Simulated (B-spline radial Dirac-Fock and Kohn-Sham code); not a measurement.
**EELS cross sections of the Sc L2 (2p1/2) edge**

System: atomic scandium, [Ar] 3d1 4s2. Method: the first Born approximation with generalised oscillator strengths from a Dirac-Hartree-Slater potential (longitudinal and transverse terms; continuum final states only, so no white lines or fine structure). Computed with a B-spline atomic structure program. The edge is taken at 403.6 eV (tabulated value).

Input of the calculation (task.json; shells as n, l, electrons):

```json
{"items": [{
  "Z": 21,
  "q": 0,
  "cfg": [[1, 0, 2], [2, 0, 2], [2, 1, 6], [3, 0, 2], [3, 1, 6], [3, 2, 1], [4, 0, 2]],
  "A": 45,
  "rrms": 3.5459,
  "do": "eels",
  "beams": [[60, 10], [60, 20], [60, 50], [80, 10], [80, 50], [80, 100], [100, 10], [100, 50], [100, 100], [120, 10], [120, 50], [200, 50], [200, 100], [300, 5]],
  "edges": {"L2": 403.6}
}]}
```

Run with: `python xray2_run.py task.json out`

Generalised oscillator strength df/dE of the whole subshell in 10⁻³ per eV, against momentum transfer:

```tsv
q (1/a₀)	3 eV above	15 eV above	20 eV above	50 eV above
0.0400	5.89	6.49	6.33	5.50
0.0695	5.89	6.49	6.33	5.50
0.121	5.89	6.48	6.32	5.49
0.210	5.87	6.47	6.31	5.48
0.365	5.83	6.43	6.28	5.46
0.634	5.72	6.31	6.16	5.39
1.10	5.38	5.96	5.84	5.18
1.91	4.51	5.05	4.97	4.58
3.33	2.82	3.18	3.17	3.14
5.78	0.947	1.06	1.07	1.15
10.0	0.129	0.141	0.143	0.159
17.5	0.00694	0.00727	0.00740	0.00828
30.3	0.000128	0.000130	0.000132	0.000147
```

As q goes to zero the values tend to the optical oscillator strength. At 50 eV above the edge the largest value on this grid is at q = 0.0400 per a₀; a free electron at rest would take up the loss of 454 eV at q = 5.77 per a₀, where the Bethe ridge forms once the loss is well above the edge energy.
